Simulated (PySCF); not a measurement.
Some computed properties have been withheld. Give your best values.

RuCp(CO)2(GeH3), C₇H₈GeO₂Ru (singlet state).
Cartesian coordinates in Å at the PBE0-D3(BJ)/def2-SVP level; atoms count from 1:
```
atom  x, y, z in Å
Ru1    0.1670    0.3637   -0.3782
C2    -0.9628    0.4861    1.5602
C3     0.0504    1.5016    1.5677
C4     1.3137    0.8621    1.5020
C5     1.0924   -0.5546    1.4539
C6    -0.3123   -0.7797    1.5083
H7    -2.0373    0.6501    1.6192
H8    -0.1233    2.5751    1.6203
H9     2.2835    1.3573    1.4964
H10    1.8616   -1.3239    1.4180
H11   -0.8041   -1.7515    1.5143
C12    1.5323    0.2550   -1.6297
O13    2.3996    0.1901   -2.3799
C14   -0.8177    1.4602   -1.5032
O15   -1.4379    2.1549   -2.1754
Ge16  -0.8769   -1.5175   -1.5815
H17   -2.3465   -1.7181   -1.1298
H18   -0.1406   -2.8478   -1.2775
H19   -0.9039   -1.3695   -3.1206
```

```tsv
property	level	value
rotational constants A, B, C	PBE0-D3(BJ)/def2-SVP	0.874, 0.623, 0.570 GHz
dipole moment	PBE0/def2-SVPD	?
HOMO energy	PBE0/def2-SVPD	?
LUMO energy	PBE0/def2-SVPD	?
lowest singlet excitation	TDDFT PBE0/def2-SVPD	4.39 eV (282 nm, f = 0.000)
strongest line among the 15 lowest singlet transitions	TDDFT PBE0/def2-SVPD	S12/S13 at 5.79 eV (214 nm, f = 0.112 summed over these states)
lowest triplet excitation (Tamm–Dancoff)	TDA PBE0/def2-SVPD	?
static isotropic polarisability	PBE0/def2-SVPD	?
13C chemical shifts (computed TMS as zero) by class	GIAO B3LYP/pcSseg-1 (pcSseg-2 on Ge, def2-TZVP on Ru)	224.2 (C12/C14), 90.8 (C2/C3/C4/C5/C6) ppm
1H chemical shifts (computed TMS as zero) by class	GIAO B3LYP/pcSseg-1 (pcSseg-2 on Ge, def2-TZVP on Ru)	4.92 (H7/H8/H9/H10/H11), 3.87 (H17/H18/H19) ppm
```

Electronic properties: PySCF, gas phase, density fitting. Atoms past krypton carry effective core potentials; spin–orbit coupling is left out. Atoms bound to Ge and Ru lack the heavy atom's spin–orbit term in their shielding, so their NMR values are less reliable. NMR classes are plain means over equivalent atoms (diastereotopic ones count apart unless rotation or inversion swaps them), as if these changed places fast; in this geometry the members of some classes differ.

**Question.** The dipole moment?

**Answer.** 4.25 D.

**Question.** The static isotropic polarisability?

**Answer.** 145.8 au.

**Question.** Give the lowest triplet excitation (Tamm–Dancoff).

**Answer.** 4.05 eV.

**Question.** The LUMO energy?

**Answer.** -0.92 eV.

**Question.** What is the HOMO energy?

**Answer.** -6.90 eV.

The vertical singlet–triplet gap S1 − T1 is 0.34 eV (TDDFT singlet less Tamm–Dancoff triplet; S1: HOMO→LUMO, weight 0.89; T1: HOMO→LUMO+1, weight 0.82). The principal polarisabilities are 135.5, 136.9 and 165.1 au; their mean is the isotropic value. The largest Löwdin shares of the LUMO are 0.27 on Ru1, 0.14 on C12 and 0.14 on C14.

Timing: 3 timed runs behind this (inputs of 19 atoms) took 4.8 to 34 min of wall time each, on one thread of Intel Xeon at 2.5 GHz. For example: TDDFT PBE0/def2-SVPD, 9.3 min; PBE0-D3(BJ)/def2-SVP geometry optimisation, 34 min. The times give a sense of scale, and aren't a controlled comparison. The hosts were shared, so the times are rough.
